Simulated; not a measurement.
Spin states of RuH4, started square planar. Each multiplicity (1, 5) was relaxed separately, from its own PBE0/def2-TZVP with def2 ECPs geometry; that of the singlet:

```xyz
5

Ru     0.0833    -0.1055    -0.7471
H      1.1718     0.0417     0.3181
H     -0.0173     1.2152     0.0191
H     -1.2140     0.0113     0.0559
H     -0.0239    -1.1627     0.3540
```

Charge 0. Energies are electronic, without zero-point terms. Runs at multiplicity 3 are not shown (unconverged, doubtful or too high), so this orders the listed states alone. The multiplicity alone is fixed; the spatial state is the one that the search reached.

Results with CCSD(T)/def2-TZVP with def2 ECPs (unrestricted):

```json
[
 {"state": "singlet", "ΔE (kcal/mol)": "0.0", "<S²> of the reference": "0.00", "point group": "C4v", "bonding": "same bonds, four-coordinate with largest angles of 103° and 103°", "Hessian": "minimum"},
 {"state": "quintet", "ΔE (kcal/mol)": "48.5", "<S²> of the reference": "6.06", "point group": "Cs", "bonding": "same bonds, four-coordinate with largest angles of 142° and 132°", "Hessian": "not tested (no Hessian)"}
]
```

- singlet: distances Ru1–H2 1.530 Å, Ru1–H3 1.530 Å, Ru1–H4 1.531 Å, Ru1–H5 1.530 Å; angles at Ru1 67, 67, 67, 67, 103, 103°.
- quintet: distances Ru1–H2 1.668 Å, Ru1–H3 1.650 Å, Ru1–H4 1.606 Å, Ru1–H5 1.650 Å; angles at Ru1 66, 66, 111, 111, 132, 142°.

Frozen orbitals beyond the core potentials: 0. Spin–orbit coupling is left out, which matters for heavy atoms.
